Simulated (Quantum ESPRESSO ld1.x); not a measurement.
Input file for ld1.x (Quantum ESPRESSO 7.5):

```
 &input
    zed=95.0,
    iswitch=1,
    rel=2,
    dft='PZ',
    config='[Hg] 5f3 6p2',
    rel_dist='energy',
    verbosity='high',
    lsmall=.true.,
    prefix='ld1',
    max_out_wfc=37,
    file_charge='ld1.rho',
 /
```

Output (excerpt):

```
     Program LD1 v.7.5 starts

     --------------------------- All-electron run ----------------------------

     dirac relativistic calculation

     atomic number is 95.00
     dft =PZ   lsd =0 sic =0 latt =0  beta=0.20 tr2=1.0E-14
     Exchange-correlation= PZ
                           (   1   1   0   0   0   0   0)
     mesh =2145 r(mesh) =  99.29777 a.u. xmin = -8.00 dx = 0.00800
     1 Ry =  13.60569312 eV, c = 137.03599908

     n l j   nl                  e(Ry)          e(Ha)          e(eV)
     Spin orbit split results
     1 0 0.5 1S 1( 2.00)   -9216.648042956   -4608.324021478-125398.8848951
     2 0 0.5 2S 1( 2.00)   -1751.653229006    -875.826614503 -23832.4562918
     2 1 0.5 2P 1( 2.00)   -1691.016855382    -845.508427691 -23007.4564001
     2 1 1.5 2P 1( 4.00)   -1360.690854615    -680.345427308 -18513.1422032
     3 0 0.5 3S 1( 2.00)    -455.058116428    -227.529058214  -6191.3810852
     3 1 0.5 3P 1( 2.00)    -427.540366806    -213.770183403  -5816.9830285
     3 1 1.5 3P 1( 4.00)    -350.782276161    -175.391138080  -4772.6360024
     4 0 0.5 4S 1( 2.00)    -126.300746636     -63.150373318  -1718.4091999
     4 1 0.5 4P 1( 2.00)    -113.808242986     -56.904121493  -1548.4400289
     4 1 1.5 4P 1( 4.00)     -93.433278204     -46.716639102  -1271.2245107
     3 2 1.5 3D 1( 4.00)    -307.822073488    -153.911036744  -4188.1326684
     3 2 2.5 3D 1( 6.00)    -292.540060522    -146.270030261  -3980.2102896
     5 0 0.5 5S 1( 2.00)     -36.936904995     -18.468452498   -502.5521943
     5 1 0.5 5P 1( 2.00)     -31.940775904     -15.970387952   -434.5763951
     5 1 1.5 5P 1( 4.00)     -26.823169946     -13.411584973   -364.9478189
     4 2 1.5 4D 1( 4.00)     -73.732213622     -36.866106811  -1003.1778718
     4 2 2.5 4D 1( 6.00)     -70.026507023     -35.013253511   -952.7591650
     6 0 0.5 6S 1( 2.00)     -13.638006356      -6.819003178   -185.5545293
     5 2 1.5 5D 1( 4.00)     -19.475836934      -9.737918467   -264.9822606
     5 2 2.5 5D 1( 6.00)     -18.690718437      -9.345359219   -254.3001793
     4 3 2.5 4F 1( 6.00)     -44.077999957     -22.038999978   -599.7117409
     4 3 3.5 4F 1( 8.00)     -43.084061963     -21.542030981   -586.1885256
     5 3 2.5 5F 1( 3.00)     -10.537197680      -5.268598840   -143.3658780
     5 3 3.5 5F 1( 0.00)     -10.405995240      -5.202997620   -141.5807779
     6 1 0.5 6P 1( 2.00)     -11.914186078      -5.957093039   -162.1007596
     6 1 1.5 6P 1( 0.00)     -10.675222141      -5.337611070   -145.2437965
     Averaged results
     1 0     1S 1( 2.00)   -9216.648042956   -4608.324021478-125398.8848951
     2 0     2S 1( 2.00)   -1751.653229006    -875.826614503 -23832.4562918
     2 1     2P 1( 6.00)   -1470.799521538    -735.399760769 -20011.2469355
     3 0     3S 1( 2.00)    -455.058116428    -227.529058214  -6191.3810852
     3 1     3P 1( 6.00)    -376.368306376    -188.184153188  -5120.7516778
     4 0     4S 1( 2.00)    -126.300746636     -63.150373318  -1718.4091999
     4 1     4P 1( 6.00)    -100.224933131     -50.112466566  -1363.6296835
     3 2     3D 1(10.00)    -298.652865708    -149.326432854  -4063.3792411
     5 0     5S 1( 2.00)     -36.936904995     -18.468452498   -502.5521943
     5 1     5P 1( 6.00)     -28.529038599     -14.264519299   -388.1573443
     4 2     4D 1(10.00)     -71.508789662     -35.754394831   -972.9266477
     6 0     6S 1( 2.00)     -13.638006356      -6.819003178   -185.5545293
     5 2     5D 1(10.00)     -19.004765836      -9.502382918   -258.5730118
     4 3     4F 1(14.00)     -43.510035389     -21.755017694   -591.9841893
     5 3     5F 1( 3.00)     -10.462224858      -5.231112429   -142.3458208
     6 1     6P 1( 2.00)     -11.088210120      -5.544105060   -150.8627842

     final scf error:  2.9E-15 reached in  31 iterations

     Etot =  -60962.943277 Ry,  -30481.471639 Ha, -829443.098105 eV

     Ekin =   76250.172188 Ry,   38125.086094 Ha, 1037436.443364 eV
     Encl = -157908.960853 Ry,  -78954.480427 Ha,-2148460.862740 eV
     Eh   =   21670.947475 Ry,   10835.473737 Ha,  294848.261027 eV
     Exc  =    -975.102087 Ry,    -487.551043 Ha,  -13266.939756 eV

     normalization and overlap integrals

     s(1S/1S) =  1.000000  <r> =   0.0130  <r2> =    0.0002  r(max) =   0.0076
     LC norm =  0.86234006 + SC norm =  0.13765994 =  1.00000000
     s(2S/2S) =  1.000000  <r> =   0.0537  <r2> =    0.0035  r(max) =   0.0459
     LC norm =  0.96736045 + SC norm =  0.03263955 =  1.00000000
     s(2P/2P) =  1.000000  <r> =   0.0433  <r2> =    0.0024  r(max) =   0.0333
     LC norm =  0.96723556 + SC norm =  0.03276444 =  1.00000000
     s(2P/2P) =  1.000000  <r> =   0.0540  <r2> =    0.0036  r(max) =   0.0420
     LC norm =  0.97268920 + SC norm =  0.02731080 =  1.00000000
     s(3S/3S) =  1.000000  <r> =   0.1402  <r2> =    0.0227  r(max) =   0.1308
     LC norm =  0.98875019 + SC norm =  0.01124981 =  1.00000000
     s(3P/3P) =  1.000000  <r> =   0.1314  <r2> =    0.0203  r(max) =   0.1208
     LC norm =  0.98879468 + SC norm =  0.01120532 =  1.00000000
     s(3P/3P) =  1.000000  <r> =   0.1506  <r2> =    0.0264  r(max) =   0.1395
     LC norm =  0.99040583 + SC norm =  0.00959417 =  1.00000000
     s(4S/4S) =  1.000000  <r> =   0.3037  <r2> =    0.1043  r(max) =   0.2912
     LC norm =  0.99586016 + SC norm =  0.00413984 =  1.00000000
     s(4P/4P) =  1.000000  <r> =   0.3015  <r2> =    0.1036  r(max) =   0.2865
     LC norm =  0.99596289 + SC norm =  0.00403711 =  1.00000000
     s(4P/4P) =  1.000000  <r> =   0.3389  <r2> =    0.1305  r(max) =   0.3205
     LC norm =  0.99658871 + SC norm =  0.00341129 =  1.00000000
     s(3D/3D) =  1.000000  <r> =   0.1295  <r2> =    0.0197  r(max) =   0.1071
     LC norm =  0.99050645 + SC norm =  0.00949355 =  1.00000000
     s(3D/3D) =  1.000000  <r> =   0.1351  <r2> =    0.0213  r(max) =   0.1115
     LC norm =  0.99089985 + SC norm =  0.00910015 =  1.00000000
     s(5S/5S) =  1.000000  <r> =   0.6237  <r2> =    0.4349  r(max) =   0.5982
     LC norm =  0.99860772 + SC norm =  0.00139228 =  1.00000000
     s(5P/5P) =  1.000000  <r> =   0.6454  <r2> =    0.4676  r(max) =   0.6127
     LC norm =  0.99870476 + SC norm =  0.00129524 =  1.00000000
     s(5P/5P) =  1.000000  <r> =   0.7225  <r2> =    0.5852  r(max) =   0.6853
     LC norm =  0.99892243 + SC norm =  0.00107757 =  1.00000000
     s(4D/4D) =  1.000000  <r> =   0.3341  <r2> =    0.1286  r(max) =   0.3079
     LC norm =  0.99679684 + SC norm =  0.00320316 =  1.00000000
     s(4D/4D) =  1.000000  <r> =   0.3451  <r2> =    0.1370  r(max) =   0.3179
     LC norm =  0.99694473 + SC norm =  0.00305527 =  1.00000000
     s(6S/6S) =  1.000000  <r> =   1.2613  <r2> =    1.7629  r(max) =   1.2094
     LC norm =  0.99957521 + SC norm =  0.00042479 =  1.00000000
     s(5D/5D) =  1.000000  <r> =   0.7920  <r2> =    0.7096  r(max) =   0.7306
     LC norm =  0.99911169 + SC norm =  0.00088831 =  1.00000000
     s(5D/5D) =  1.000000  <r> =   0.8169  <r2> =    0.7545  r(max) =   0.7544
     LC norm =  0.99915772 + SC norm =  0.00084228 =  1.00000000
     s(4F/4F) =  1.000000  <r> =   0.3309  <r2> =    0.1278  r(max) =   0.2688
     LC norm =  0.99728309 + SC norm =  0.00271691 =  1.00000000
     s(4F/4F) =  1.000000  <r> =   0.3363  <r2> =    0.1318  r(max) =   0.2731
     LC norm =  0.99734345 + SC norm =  0.00265655 =  1.00000000
     s(5F/5F) =  1.000000  <r> =   1.0310  <r2> =    1.2234  r(max) =   0.8924
     LC norm =  0.99947579 + SC norm =  0.00052421 =  1.00000000
     s(5F/5F) =  1.000000  <r> =   1.0454  <r2> =    1.2571  r(max) =   0.9068
     LC norm =  0.99948898 + SC norm =  0.00051102 =  1.00000000
     s(6P/6P) =  1.000000  <r> =   1.3468  <r2> =    2.0128  r(max) =   1.2791
     LC norm =  0.99962299 + SC norm =  0.00037701 =  1.00000000
     s(6P/6P) =  1.000000  <r> =   1.4840  <r2> =    2.4405  r(max) =   1.4192
     LC norm =  0.99967679 + SC norm =  0.00032321 =  1.00000000

     LC charge = 84.18860125 + SC charge =  0.81139875 = 85.00000000

     ------------------------ End of All-electron run ------------------------
```

Run on one thread of a shared host, so times are rough (Intel(R) Xeon(R) Processor @ 2.60GHz): 0.77 s of CPU time, 0.8 s wall, 31 iterations on 2145 mesh points.
